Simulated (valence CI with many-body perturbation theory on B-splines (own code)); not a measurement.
Results of a calculation; reference values are marked as such.
Level structure of Bk75+

Method: configuration interaction combined with many-body perturbation theory (CI+MBPT): four valence electrons over a frozen Dirac-Fock core [Ar], radial functions for each j: 7 s, 7 p, 8 d, 6 f, 4 g, 1 h, with the one-electron correlation potential Σ1 (screened to all orders), the two-electron term Σ2, the three-electron term Σ3, Breit, model QED; selected single and double excitations, second order for the rest, scaled by the run's own slope (own B-spline code, finite nucleus).

The last digits are not significant, and no measured levels were compared; by estimate large intervals hold to a few tenths of a per cent, small ones and those within an open d or f shell to about a per cent. The list stops below the first excitations out of the core. Only levels of the ground parity were solved; by the run's estimate the other parity begins above the list, which can be wrong where configurations are misplaced.

Levels 1 to 5 of 5, with energies above the lowest level, (3d3/2^4) J=0. "Leading %" is the weight of the configuration and term that name the level; weights of strongly mixed levels are sums over their largest components and can fall short, so below about 35 % the name and the second component can differ from the true leading terms, or belong to a minority configuration. In the jj column 3d3/2^4 stands for four electrons in 3d with j = 3/2.

| No. | Configuration | Term | J | E (cm⁻¹) | Leading % | Second component | g | Leading jj |
| --- | --- | --- | --- | --- | --- | --- | --- | --- |
| 1 | 3d⁴ | ³P | 0 | 0 | 62 | 22 % 3d⁴ ⁵D |  | 3d3/2^4 (100 %) |
| 2 | 3d⁴ | ⁵D | 1 | 1995100 | 52 | 48 % 3d⁴ ³P | 1.481 | 3d3/2^3 3d5/2 (100 %) |
| 3 | 3d⁴ | ¹G | 4 | 2112600 | 27 | 27 % 3d⁴ ³F | 1.035 | 3d3/2^3 3d5/2 (100 %) |
| 4 | 3d⁴ | ¹D | 2 | 2176500 | 22 | 21 % 3d⁴ ⁵D | 1.152 | 3d3/2^3 3d5/2 (99 %) |
| 5 | 3d⁴ | ³F | 3 | 2208700 | 32 | 20 % 3d⁴ ³G | 1.072 | 3d3/2^3 3d5/2 (100 %) |

The ionisation energy to 3d³ ²D3/2 of the next ion comes out as 9880.8 eV (NIST: 9880 ± 100 eV (theoretical)). All 5 levels together are meant to be complete up to 2814100 cm⁻¹.

The run behind this needed 20 s on one thread of Arm Neoverse V1. The host was shared with other jobs.
